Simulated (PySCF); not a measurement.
CH5BF2O, neutral, multiplicity 1. Atoms are numbered in the order given.

```xyz
10

B      0.6478    -0.5022     0.4616
H      1.8044    -0.8313     0.2720
F      0.4343     0.4676     1.3969
F     -0.3060    -1.4649     0.4395
C     -0.9772     0.9226    -1.1013
O      0.3209     0.3313    -1.0002
H     -1.1120     1.7015    -0.3378
H     -1.6900     0.1101    -0.9234
H     -1.1155     1.3282    -2.1123
H      1.0148     0.9924    -1.1242
```
Charge 0, spin multiplicity 1.

Geometry: PBE0-D3(BJ)/def2-SVP. The structure was generated by enumeration; whether it is a known compound was not checked.

Level of theory: TDA-ωB97X/def2-SVPD (PySCF).

Vertical excitations. Gas-phase values at a fixed geometry.

| state | energy (eV) | λ (nm) | f | main pairs |
|---|---|---|---|---|
| S1 | 8.68 | 143 | 0.036 | HOMO→LUMO 67 %, HOMO−1→LUMO 18 % |
| S2 | 9.01 | 138 | 0.013 | HOMO−1→LUMO 66 %, HOMO→LUMO 17 % |
| S3 | 9.92 | 125 | 0.100 | HOMO→LUMO+2 51 %, HOMO→LUMO+1 27 % |
| S4 | 10.37 | 120 | 0.111 | HOMO−1→LUMO+1 25 %, HOMO→LUMO+1 19 %, HOMO→LUMO+2 19 %, HOMO→LUMO+4 11 % |
| S5 | 10.40 | 119 | 0.019 | HOMO→LUMO+3 52 %, HOMO−1→LUMO+1 15 % |
| S6 | 10.52 | 118 | 0.075 | HOMO−1→LUMO+1 34 %, HOMO−4→LUMO 20 %, HOMO→LUMO+4 14 %, HOMO→LUMO+3 9 % |
| S7 | 10.67 | 116 | 0.065 | HOMO−4→LUMO 45 %, HOMO→LUMO+4 12 %, HOMO→LUMO+1 8 % |
| S8 | 10.80 | 115 | 0.026 | HOMO−2→LUMO 71 % |
| S9 | 11.14 | 111 | 0.075 | HOMO−1→LUMO+3 35 %, HOMO−3→LUMO 11 %, HOMO−5→LUMO 7 %, HOMO−1→LUMO+4 6 % |
| S10 | 11.21 | 111 | 0.149 | HOMO→LUMO+4 30 %, HOMO→LUMO+1 18 %, HOMO−4→LUMO+1 13 %, HOMO→LUMO+2 7 % |
| T1 | 8.38 | 148 | 0 | HOMO→LUMO 49 %, HOMO−1→LUMO 30 % |
| T2 | 8.73 | 142 | 0 | HOMO−1→LUMO 48 %, HOMO→LUMO 28 % |
| T3 | 9.51 | 130 | 0 | HOMO→LUMO+2 46 %, HOMO→LUMO+1 14 % |
| T4 | 10.04 | 124 | 0 | HOMO−1→LUMO+1 30 %, HOMO→LUMO+2 12 %, HOMO→LUMO+1 11 %, HOMO→LUMO+4 7 % |
Triplets are in the Tamm–Dancoff approximation.
